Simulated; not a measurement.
Species: Pa+. Configuration: [Rn] 5f2 7s2.

Calculated with a radial shooting solver on a logarithmic mesh with Libxc functionals: scalar-relativistic Kohn-Sham, PBE, spin-polarised, spherical densities, finite nucleus; open shells are filled with parallel spins first (spin-orbit coupling, left out, can overturn this in heavy ions); Fermi nuclear charge, rms radius 5.6995 fm.

Energy parts (eV):
| part | energy |
|---|---|
| total | -739888.72 |
| kinetic | 865189.39 |
| electron-nucleus | -1867917.61 |
| Hartree | 275418.90 |
| exchange-correlation | -12579.41 |

Orbitals (lengths in bohr, moments of r in powers of bohr; <r^-3> diverges for s and p1/2):
orbital,occ.,eigenvalue (eV),<r^-3>,<r^2>
1s up,1,-112895.7,-,0.0002701
1s down,1,-112895.7,-,0.0002701
2s up,1,-21028.83,-,0.004041
2s down,1,-21028.83,-,0.004041
2p up,3,-17548.78,45340,0.003591
2p down,3,-17548.78,45340,0.003591
3s up,1,-5294.581,-,0.02588
3s down,1,-5294.428,-,0.02588
3p up,3,-4325.137,10950,0.02762
3p down,3,-4324.979,10950,0.02762
3d up,5,-3466.775,1229,0.02299
3d down,5,-3466.654,1229,0.02299
4s up,1,-1344.255,-,0.1199
4s down,1,-1344.153,-,0.1199
4p up,3,-1027.223,2860,0.1395
4p down,3,-1027.139,2860,0.1395
4d up,5,-702.3128,291.9,0.1526
4d down,5,-702.2224,291.8,0.1526
4f up,7,-356.1702,64.74,0.1539
4f down,7,-356.0237,64.74,0.1538
5s up,1,-301.6373,-,0.5206
5s down,1,-301.1150,-,0.5197
5p up,3,-204.4710,662.8,0.6626
5p down,3,-203.7486,665.4,0.6610
5d up,5,-100.7913,54.45,0.9356
5d down,5,-99.8288,54.76,0.9325
5f up,2,-9.9800,4.810,2.943
5f down,0,-8.9334,4.728,3.095
6s up,1,-53.3937,-,2.530
6s down,1,-52.2510,-,2.546
6p up,3,-29.9794,108.4,3.819
6p down,3,-29.0580,106.2,3.874
6d up,0,-8.8347,4.506,9.750
6d down,0,-8.3993,4.200,10.24
7s up,1,-9.8314,-,15.62
7s down,1,-9.6084,-,16.01
7p up,0,-5.7511,12.94,26.94
7p down,0,-5.6403,12.51,27.67

The highest occupied level is 7s down at -9.608 eV. Summed over all electrons, <r^2> = 85.25 bohr^2, which gives a Langevin (diamagnetic) susceptibility term of -67.5 x 10^-6 cm^3/mol.

The calculation behind this took 0.28 s (wall time) on one thread (processor not recorded).
